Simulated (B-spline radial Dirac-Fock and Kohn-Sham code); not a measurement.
# Th⁺: scattering cross sections and density moments

System: thorium as Th⁺, configuration [Rn] 7s2 7p1 (an excited configuration).

Method: relativistic Hartree-Fock (Dirac-Fock) wave functions, averaged over the configuration. Computed with a radial B-spline solver.

- Sum of ⟨r⟩: 56.53 bohr
- Sum of ⟨r²⟩: 104.7 bohr²
- Sum of ⟨1/r⟩: 755.61 per bohr
- Langevin diamagnetic susceptibility: -82.9 × 10⁻⁶ cm³/mol
- Lamb shielding (α²/3)Σ⟨1/r⟩: 13410 ppm

Coherent scattering is the Thomson cross section weighted by f₀², without anomalous dispersion; incoherent scattering is Klein-Nishina weighted by S. The Lamb formula is the non-relativistic shielding expression. Electron correlation is left out.

| hν (keV) | coherent (b) | incoherent (b) | incoherent per electron (b) |
| --- | --- | --- | --- |
| 1 | 5018 | 1.577 | 0.0177 |
| 5 | 3315 | 9.684 | 0.109 |
| 10 | 2070 | 16.62 | 0.187 |
| 30 | 592.5 | 29.87 | 0.336 |
| 100 | 93.78 | 36.47 | 0.410 |
| 200 | 27.97 | 33.21 | 0.373 |
| 500 | 5.180 | 25.01 | 0.281 |
| 1000 | 1.366 | 18.58 | 0.209 |

Incoherent scattering overtakes coherent scattering between 100 and 200 keV.
